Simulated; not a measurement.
## Telling isomers of CH6FNOSi apart by their spectra

These gas-phase data were calculated for one isomer of CH6FNOSi at B3LYP-D3(BJ)/def2-SVP (harmonic, unscaled wavenumbers; equilibrium rotational constants with average atomic masses):

* rotational constants: 6.11, 2.875, 2.159 GHz
* all wavenumbers above 1500 cm⁻¹: 3859, 3597, 3105, 3050, 2989, 2296, 1501
* dipole moment: 2.63 D (PBE0/def2-TZVPD)

Candidates:

(1) `C[Si@](N)(O)F`, a singlet
(2) `CN[Si@H](O)F`, a singlet

Q: Which candidate do the data belong to?

A: Candidate (2). The band at 2296 cm⁻¹ lies where the Si–H stretch is expected; (1) has no mode between 2000 and 2380 cm⁻¹.

The same quantities for all candidates:

|  | rotational constants (GHz) | wavenumbers above 1500 cm⁻¹ | dipole (D) | E above the lowest, B3LYP-D3(BJ)/def2-SVP (kcal/mol) |
| --- | --- | --- | --- | --- |
| (1) | 3.758, 3.613, 3.361 | 3889, 3655, 3565, 3132, 3123, 3036, 1545 | 3.02 | 0.0 |
| (2) | 6.11, 2.875, 2.159 | 3859, 3597, 3105, 3050, 2989, 2296, 1501 | 2.63 | 17.2 |

Harmonic stretches to hydrogen usually lie a few per cent above observed fundamentals. Each candidate is one conformer. Programs: an electronic-structure code.

Run times: 6 timed runs behind this (inputs of 11 atoms) took 32 s to 7.5 min of wall time each (median 93 s), on 2 threads of AMD EPYC (Zen 3). Launch command: `dft run input.yaml --threads 2 --pin off --max-ram 4350MiB --events-out events.jsonl --progress --plain --runs-dir runs`. The hosts were shared, so the times are rough. The program was a development build.
